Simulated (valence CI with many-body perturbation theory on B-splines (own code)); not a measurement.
# Fm19+: electric-dipole lines

Computed by relativistic CI+MBPT: three valence electrons over a frozen Dirac-Fock core [Xe] 4f14 5d10, radial functions for each j: 8 s, 8 p, 9 d, 9 f, 6 g, 3 h, 2 i, with the one-electron correlation potential Σ1, the two-electron term Σ2, the three-electron term Σ3, Breit, model QED; selected CI, second order for the rest, scaled by the run's own slope (own B-spline code, finite nucleus).

No measured spectrum was set against this ion. As an estimate, terms of the open shell hold to a few per cent of their energy, and close levels can change places; configurations with another count of f electrons can be misplaced by thousands of cm⁻¹. Core correlation moves these levels by up to 16000 cm⁻¹, and in measured spectra 5 to 20 % of such shifts remained as error; rates that hang on mixing are uncertain with them.

Lines 1 to 50 of 209 in falling wavelength, among levels below 424470 cm⁻¹, chosen from the strongest by gf and those to the six lowest levels. Wavelengths and rates use the calculated energies, so an error of 4000 cm⁻¹ moves a line at 128.1 nm by 5.1 % and its rate by three times that or more. Electric multipoles are in the length gauge, E1 and E2 with the static RPA response of the core. Weak lines are less certain than strong ones. Lines between different terms over intervals too small for the method are left out, as are lines whose strength nearly cancels. The highest levels of a list are the least certain.

Levels are named by their leading jj configuration (3d3/2^4 stands for four electrons in 3d with j = 3/2), which in mixed levels can hold well under half, so a name can repeat and another be missing. Letters in brackets count levels of one name in rising energy.

```csv
λ vac (nm),Upper,Lower,A (s⁻¹),log gf,Branch %
128.1,(5f5/2^2 6s) J=3/2,(6s^2 6p1/2) J=1/2,2.56e+04,-4.60,0.4
102.6,(6s^2 6p3/2) J=3/2,(5f5/2 6s 6p1/2) J=5/2 [b],2.82e+06,-2.75,45.2
98.23,(5f5/2^3) J=5/2,(5f5/2 6s 6p1/2) J=5/2 [b],1.19e+06,-2.99,5.3
91.07,(5f5/2^3) J=5/2,(5f5/2 6s 6p1/2) J=7/2,1.45e+06,-2.97,6.5
90.98,(5f5/2^2 6s) J=1/2,(6s^2 6p1/2) J=1/2,1.59e+06,-3.40,100.0
83.96,(5f5/2 5f7/2 6s) J=3/2 [a],(6s^2 6p1/2) J=1/2,2.73e+05,-3.94,3.1
83.22,(5f5/2 5f7/2^2) J=7/2 [b],(5f7/2 6s 6p1/2) J=7/2 [b],1.65e+06,-2.86,3.8
79.18,(5f5/2^2 5f7/2) J=3/2 [a],(5f7/2^2 6s) J=3/2,1.92e+06,-3.14,4.8
78.95,(5f5/2 5f7/2 6s) J=3/2 [b],(6s^2 6p1/2) J=1/2,5.56e+05,-3.68,2.9
78.76,(5f5/2 5f7/2^2) J=7/2 [b],(5f7/2 6s 6p1/2) J=9/2,2.23e+06,-2.78,5.1
77.96,(5f5/2^2 6p1/2) J=9/2,(5f7/2 6s 6p1/2) J=7/2 [b],1.76e+06,-2.80,0.0
77.16,(5f5/2^2 6s) J=7/2,(5f7/2 6s^2) J=7/2,6.70e+04,-4.32,27.0
73.86,(5f5/2 5f7/2^2) J=1/2,(5f7/2^2 6s) J=1/2,8.43e+06,-2.86,9.5
73.64,(5f5/2^3) J=3/2,(5f5/2 5f7/2 6s) J=3/2 [b],2.40e+06,-3.11,3.8
73.41,(5f5/2^2 6s) J=9/2,(5f7/2 6s^2) J=7/2,9.77e+05,-3.10,100.0
73.00,(5f5/2^3) J=9/2,(5f5/2 5f7/2 6s) J=7/2 [b],1.23e+06,-3.01,16.1
72.80,(5f5/2 5f7/2 6s) J=1/2,(6s^2 6p1/2) J=1/2,2.83e+06,-3.35,100.0
71.63,(5f5/2^3) J=9/2,(5f5/2 5f7/2 6s) J=9/2 [b],1.68e+06,-2.89,22.0
71.55,(5f5/2^2 5f7/2) J=9/2,(5f7/2^2 6s) J=7/2,2.28e+06,-2.76,11.6
71.13,(5f5/2^2 5f7/2) J=13/2,(5f7/2^2 6s) J=11/2,1.29e+06,-2.86,28.4
69.66,(5f5/2^2 5f7/2) J=5/2 [b],(5f7/2^2 6s) J=3/2,4.99e+06,-2.66,9.4
69.26,(5f5/2^2 5f7/2) J=3/2 [a],(5f5/2 5f7/2 6s) J=1/2,2.60e+06,-3.13,6.5
68.88,(5f5/2^2 6s) J=5/2,(5f7/2 6s^2) J=7/2,4.75e+05,-3.69,10.1
68.80,(5f5/2^2 5f7/2) J=13/2,(5f7/2^2 6s) J=13/2,1.24e+06,-2.91,27.4
65.82,(5f5/2^2 6p1/2) J=9/2,(5f7/2 6s 6p1/2) J=7/2 [a],1.20e+06,-3.11,0.0
64.48,(5f5/2^2 5f7/2) J=3/2 [a],(5f5/2 5f7/2 6s) J=3/2 [b],9.57e+06,-2.62,24.0
64.47,(5f5/2^3) J=3/2,(5f5/2 5f7/2 6s) J=5/2 [a],7.20e+06,-2.75,11.5
64.33,(5f7/2^2 6s) J=3/2,(6s^2 6p1/2) J=1/2,9.52e+04,-4.63,0.1
64.17,(5f5/2^2 6s) J=7/2,(5f5/2 6s^2) J=5/2,1.81e+05,-4.05,73.0
63.29,(5f5/2^2 5f7/2) J=13/2,(5f5/2 5f7/2 6s) J=11/2 [b],1.13e+06,-3.02,24.9
62.76,(5f5/2 5f7/2 6s) J=9/2 [a],(5f7/2 6s^2) J=7/2,5.83e+06,-2.46,100.0
62.63,(5f5/2 5f7/2^2) J=13/2 [a],(5f7/2^2 6s) J=11/2,8.32e+06,-2.16,46.7
62.58,(5f5/2 5f7/2 6s) J=7/2 [a],(5f7/2 6s^2) J=7/2,1.19e+04,-5.25,0.7
62.34,(5f5/2 5f7/2^2) J=5/2 [a],(5f7/2^2 6s) J=3/2,1.10e+07,-2.41,22.8
62.18,(5f5/2^2 5f7/2) J=3/2 [b],(5f5/2 5f7/2 6s) J=1/2,3.23e+06,-3.13,5.1
61.75,(5f5/2 5f7/2^2) J=9/2 [a],(5f7/2^2 6s) J=7/2,2.05e+06,-2.93,4.9
61.73,(5f5/2 5f7/2^2) J=3/2 [a],(5f5/2 6s 6p1/2) J=5/2 [a],3.15e+06,-3.14,5.5
61.63,(5f5/2^2 5f7/2) J=3/2 [a],(5f5/2 5f7/2 6s) J=5/2 [b],1.80e+07,-2.39,45.2
61.34,(5f5/2^2 5f7/2) J=11/2 [b],(5f7/2^2 6s) J=13/2,4.96e+06,-2.47,6.5
60.81,(5f5/2 5f7/2^2) J=13/2 [a],(5f7/2^2 6s) J=13/2,6.21e+06,-2.32,34.9
60.72,(5f5/2^2 5f7/2) J=7/2 [a],(5f5/2 5f7/2 6s) J=5/2 [b],2.39e+06,-2.98,9.4
60.28,(5f5/2 5f7/2^2) J=3/2 [a],(5f7/2^2 6s) J=5/2,1.40e+07,-2.51,24.6
60.18,(5f5/2^2 6p1/2) J=9/2,(5f5/2 6s 6p1/2) J=7/2,1.62e+06,-3.06,0.0
60.14,(5f5/2^2 6s) J=3/2,(5f5/2 6s^2) J=5/2,6.94e+06,-2.82,99.6
60.08,(5f5/2 5f7/2^2) J=5/2 [b],(5f5/2 6s 6p1/2) J=7/2,5.08e+06,-2.78,1.4
59.76,(5f5/2 5f7/2 6s) J=9/2 [b],(5f7/2 6s^2) J=7/2,2.03e+06,-2.96,100.0
59.71,(5f5/2 5f7/2^2) J=5/2 [a],(5f5/2 6s 6p1/2) J=5/2 [a],3.62e+06,-2.94,7.5
59.43,(5f5/2^2 5f7/2) J=11/2 [a],(5f5/2 5f7/2 6s) J=9/2 [a],9.78e+05,-3.21,29.0
59.13,(5f5/2 5f7/2^2) J=9/2 [b],(5f7/2^2 6s) J=7/2,5.08e+06,-2.57,28.1
59.11,(5f5/2^2 5f7/2) J=9/2,(5f5/2 5f7/2 6s) J=7/2 [b],6.01e+06,-2.50,30.6
```

(1) How does gf follow from A for the line at 61.34 nm?

Answers

(1) gf = 1.4992 × (2J+1)_upper × A / σ², with σ = 163013 cm⁻¹ and 2J+1 = 12: gf = 0.00336.

The calculation behind this took 2.7 min of wall time on one thread of Intel Xeon at 2.3 GHz. The host was shared with other jobs, which can slow a run.
